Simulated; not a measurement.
Calculated with an electronic-structure code (gas phase, PBE0-D4/def2-TZVP geometries, no zero-point term in ΔE). CBS: MP2 limit from def2 TZ/QZ plus the TZ coupled-cluster correction, frozen cores. Functionals use def2-TZVPP. B3LYP here is the variant with VWN-RPA as its local correlation; programs differ in this. One conformer a species, not always the lowest.

`BN(C=C)[SiH2][SiH3]` + `NC(N)(F)F` → `NC(F)(F)N[SiH3]` + `BN([SiH3])C=C`  (cleavage of the Si–Si bond)

`BN(C=C)[SiH2][SiH3]`:

```xyz
16

B    -1.901   -1.460   -0.071
N    -1.007   -0.382   -0.210
C    -1.332    0.873    0.324
C    -0.609    1.983    0.211
Si    0.573   -0.603   -0.985
Si    2.315   -0.230    0.545
H    -1.612   -2.527   -0.523
H    -2.936   -1.278    0.505
H    -2.269    0.880    0.872
H    -0.953    2.898    0.674
H     0.321    2.032   -0.344
H     0.695    0.322   -2.144
H     0.601   -2.000   -1.476
H     3.505   -1.012    0.107
H     2.704    1.203    0.621
H     1.905   -0.698    1.895
```

`NC(N)(F)F`:

Z-matrix (Å, degrees):
```
C
N 1 1.402
F 1 1.376 2 107.1
N 1 1.402 2 111.1 3 125.2
F 1 1.376 2 114.1 3 -113.6
H 2 1.010 1 110.6 3 175.8
H 2 1.010 1 111.1 3 52.1
H 4 1.010 1 110.6 2 -59.0
H 4 1.011 1 111.1 2 177.2
```

`NC(F)(F)N[SiH3]`:

Z-matrix (Å, degrees):
```
C
F 1 1.372
F 1 1.378 2 103.2
N 1 1.408 2 107.0 3 -120.2
N 1 1.391 2 113.3 3 117.7
H 4 1.010 1 111.2 2 42.3
H 4 1.011 1 111.1 2 166.0
Si 5 1.739 1 122.2 2 87.5
H 5 1.008 1 113.8 2 -72.2
H 8 1.484 5 111.7 1 74.6
H 8 1.486 5 103.9 1 -168.1
H 8 1.483 5 113.0 1 -49.1
```

`BN([SiH3])C=C`:

Cartesian coordinates in Å:
```
B -0.552 1.861 0.072
N -0.153 0.512 0.007
Si -0.070 -0.337 -1.538
C 0.186 -0.179 1.181
C 0.575 -1.447 1.258
H -0.594 2.399 1.141
H -0.837 2.437 -0.935
H 1.315 -0.818 -1.773
H -0.475 0.621 -2.589
H -0.983 -1.508 -1.517
H 0.103 0.428 2.078
H 0.673 -2.092 0.392
H 0.813 -1.878 2.221
```

| level | ΔE (kcal/mol) | difference from CCSD(T)/CBS |
| --- | --- | --- |
| B3LYP-D4 | -10.6 | 0.5 |
| ωB97X-V | -10.8 | 0.3 |
| ωB97M-V | -12.1 | -1.0 |
| PBE | -6.6 | 4.5 |
| B3LYP | -11.1 | 0.0 |
| MP2/def2-TZVPP | -12.9 | -1.8 |
| CCSD/def2-TZVPP | -11.6 | -0.5 |
| CCSD(T)/def2-TZVPP | -11.1 | 0.0 |
| HF/CBS(def2) | -15.2 | -4.1 |
| MP2/CBS(def2) | -12.9 | -1.8 |
| CCSD(T)/CBS | -11.1 | 0 |

Largest T1 diagnostic among the species: 0.014.

From PBE to PBE0 (25 % exact exchange), in def2-TZVPP and without D4, ΔE moves by −1.3 kcal/mol. In def2-TZVPP, CCSD(T) changes the Hartree–Fock value by +3.8 kcal/mol (the triples alone add +0.6 kcal/mol) and MP2 changes it by +2.0 kcal/mol.

CCSD(T)/CBS has its own doubt, a few kJ/mol and more with outer-core shells, so smaller differences from it don't rank the levels.

Wall times of runs on species here (9 to 16 atoms): B97M-V/def2-TZVPP single point (3 runs), 3.3 to 12 s each on 2 to 3 threads, plus one NVIDIA H100 GPU for 2 of the runs; B3LYP-D4/def2-TZVPP single point (4 runs), 1.7 to 14 s each on 2 to 4 threads, plus one NVIDIA H100 GPU for 2 of the runs; PBE0-D4/def2-TZVP relaxation (4 runs), 9.5 to 92 s each on 2 to 4 threads, plus one NVIDIA H100 GPU for 2 of the runs; PBE0-D4/def2-TZVP vibrational analysis (3 runs), 53 s to 1.9 min each on 2 to 3 threads, plus one NVIDIA H100 GPU for 2 of the runs. They ran on various AMD EPYC and Intel Xeon processors (where recorded). Some hosts and some GPUs were shared, so the times are rough. The program was a development build.
